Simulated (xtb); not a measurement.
Intended: C₃H₅O₂ (SMILES CCO[C]=O), doublet, geometry from GFN2-xTB, atoms displaced at random by about 0.06 Å a coordinate, GFN2-xTB (xtb).

Here is a job for xtb.
```
$ xtb mol.xyz --gfn 2 --chrg 0 --uhf 1 --opt --alpb benzee --json

# file mol.xyz
10

C     -1.82475716    -0.09872933     0.12686823
C     -0.51829345    -0.72698110     0.71691792
O      0.60691244     0.29761593     0.82389861
C      1.20743144     0.63449413    -0.16403484
O      1.08979685     0.47871964    -1.35612683
H     -1.59172675     0.26247210    -0.90530300
H     -2.09328795     0.62255214     0.64226764
H     -2.60830165    -0.93752163     0.07590734
H     -0.69254361    -1.19139531     1.58410816
H     -0.20789538    -1.75342199    -0.00149134
```

Output, abridged:

```
   ID    Z sym.   atoms
    1    6 C      1, 2, 4
    2    8 O      3, 5
    3    1 H      6-10

           -------------------------------------------------
          |                Calculation Setup                |
           -------------------------------------------------

########################################################################
[ERROR] Program stopped due to fatal error
-2- Could not setup defaults
-1- solv_model_loadInternalParam: solvent: 'benzee' is not parametrized
########################################################################
```

Question: Diagnose this run.

Answer: The solvent name is misspelt. The program stops before any SCF cycle: `-1- solv_model_loadInternalParam: solvent: 'benzee' is not parametrized`. Mend: a solvent from the ALPB list, or none as in the mended run.
```diff
-$ xtb mol.xyz --gfn 2 --chrg 0 --uhf 1 --opt --alpb benzee --json
+$ xtb mol.xyz --gfn 2 --chrg 0 --uhf 1 --opt --json
```
The mended run converges to -17.02761 Eh.
